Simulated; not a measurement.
Results of a calculation; reference values are marked as such.
The cobalt ion Co+, configuration [Ar] 3d7 4d1 (not the ground configuration).

Level of theory: non-relativistic Kohn-Sham, exchange-only r2SCAN, spin-polarised, spherical densities, point nucleus; open shells are filled with parallel spins first; meta-GGA in the generalised Kohn-Sham scheme (a radial shooting solver on a logarithmic mesh with Libxc functionals).

Energy parts (hartree):
total: -1380.78531
kinetic: 1380.78532
electron-nucleus: -3280.53732
Hartree: 576.61752
exchange: -57.65083

Orbitals (lengths in bohr, moments of r in powers of bohr; r(90%) holds 90 % of the orbital's charge):
| orbital | occ. | eigenvalue (hartree) | r(90%) | <1/r> |
|---|---|---|---|---|
| 1s down | 1 | -277.6134 | 0.101 | 26.51 |
| 1s up | 1 | -277.6128 | 0.101 | 26.51 |
| 2s up | 1 | -33.28937 | 0.400 | 5.722 |
| 2s down | 1 | -33.20747 | 0.399 | 5.731 |
| 2p up | 3 | -28.88773 | 0.370 | 5.661 |
| 2p down | 3 | -28.82663 | 0.369 | 5.669 |
| 3s up | 1 | -4.34870 | 1.17 | 1.805 |
| 3s down | 1 | -4.17061 | 1.18 | 1.793 |
| 3p up | 3 | -3.00729 | 1.26 | 1.676 |
| 3p down | 3 | -2.83025 | 1.27 | 1.663 |
| 3d up | 5 | -0.82586 | 1.72 | 1.326 |
| 3d down | 2 | -0.66059 | 1.84 | 1.286 |
| 4d up | 1 | -0.13953 | 8.53 | 0.2210 |

The highest occupied level is 4d up at -3.797 eV. Summed over all electrons, <r^2> = 53.16 bohr^2, which gives a Langevin (diamagnetic) susceptibility term of -42.1 x 10^-6 cm^3/mol. Spin moment in Bohr magnetons: 4. The electron density at the nucleus is 1.336e+04 e/bohr^3. The density falls to 0.001 e/bohr^3 at r = 3.91 bohr. Virial ratio -V/T = 2.00000.

The calculation behind this needed 0.17 s of wall time on one thread (processor not recorded).
